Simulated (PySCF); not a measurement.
The numbers are results of PySCF with B3LYP-D3(BJ)/def2-TZVP, not measurements. All species are isolated molecules in the gas phase. One relaxed conformer stands for a flexible species; it need not be the lowest. B3LYP has the VWN-RPA correlation part, as in Gaussian. Excitations are Tamm–Dancoff values on a coarser integration grid. The basis has no diffuse functions, so Rydberg states are missing or too high.

Reference species (SMILES): `[SiH2](NC)N` (neutral, multiplicity 1).

```
Property                Value
-------------------  --------
HOMO                 -6.39 eV
T1 excitation (TDA)   5.80 eV
HOMO–LUMO gap         7.01 eV
```

Changed species: `N(CN)[SiH3]`.

Problem. What does the change do to the HOMO, T1 excitation (TDA) and HOMO–LUMO gap?

Solution. the HOMO decreases by 0.15 eV, to -6.54 eV; the T1 excitation (TDA) falls by 0.41 eV, to 5.39 eV; the HOMO–LUMO gap falls by 0.30 eV, to 6.71 eV.
